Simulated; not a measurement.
Program: an electronic-structure code. Geometries: PBE0-D4/def2-TZVP. ΔE: electronic, gas phase. CCSD(T)/CBS is the MP2 limit (def2-TZVPP, def2-QZVPP) plus CCSD(T) − MP2 in def2-TZVPP, frozen cores. Functionals use def2-TZVPP. Elements past krypton have def2 core potentials. For Te outer-core shells are correlated without core-valence functions, which leaves a few kJ/mol of doubt a bond. Each species was taken in one conformer, which may not be the lowest.

`CB[SiH]([SiH3])Cl` + `B[Te]C` → `B[SiH]([SiH3])Cl` + `CB[Te]C`  (redistribution)

Q: Is it downhill or uphill in electronic energy at CCSD(T)/CBS, and by how much? (Best estimate.)

A: the program gave: Uphill: ΔE = +10.0 kJ/mol.

Q: What do these levels give: r2SCAN-D4, ωB97X-V, PBE, r2SCAN, CCSD(T)/def2-TZVPP, HF/def2-QZVPP? (Estimate.)

A: Computed: r2SCAN-D4 12.9, ωB97X-V 11.1, PBE 15.0, r2SCAN 12.8, CCSD(T)/def2-TZVPP 10.9, HF/def2-QZVPP 6.2 kJ/mol.

Largest T1 diagnostic among the species: 0.015.

In def2-TZVPP, CCSD(T) changes the Hartree–Fock value by +4.6 kJ/mol (the triples alone add +1.1 kJ/mol) and MP2 changes it by +3.4 kJ/mol.

Wall times of runs on species here (8 to 13 atoms): PBE0-D4/def2-TZVPP single point (4 runs), 1.7 to 4.8 s each; CCSD(T)/def2-TZVPP single point (4 runs), 27 s to 7.1 min each. They ran on 2 to 4 threads of various Arm Neoverse and Intel Xeon processors. The hosts were shared with other jobs. The program was a development build.
